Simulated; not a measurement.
Li (SMILES [Li]), doublet.

The program was given this input:
Input:
```yaml
crystal:
  periodic: [false, false, false]
  atoms:
    - {symbol: Li, position_ang: [0.00000000, 0.00000000, 0.00000000]}
basis:
  gaussian:
    orbitals: cc-pVDZ
hamiltonian:
  xc: pbe0
magnetization: {spin_polarized: true, initial_magnetization: 1}
accuracy: high
```

Q: What number of basis functions does the program with PBE0/cc-pVDZ give?

A: 14

Q: Estimate the <S^2> that PBE0/cc-pVDZ returns for this input.

A: 0.750

Q: Predict the total energy from PBE0/cc-pVDZ.

A: -7.4662 Eh
